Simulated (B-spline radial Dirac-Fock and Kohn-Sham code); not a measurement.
Level of theory: multi-electron Dirac-Fock with separately optimised hole states, Breit and Lamb-shift corrections added in first order; a B-spline atomic structure program. No correlation.

Question: An atom or ion in its tabulated ground configuration has these computed binding energies (the last is its least bound level). Which is it?

```
level  binding energy (eV)
   L1              27371.3
   L2              26443.3
   M1               7565.8
   M2               7144.2
   N1               2453.2
   O3                785.8
 O4,5                646.2
```

Answer: Es²³⁺: Z = 99 with 76 electrons, [Xe] 4f14 5d8.
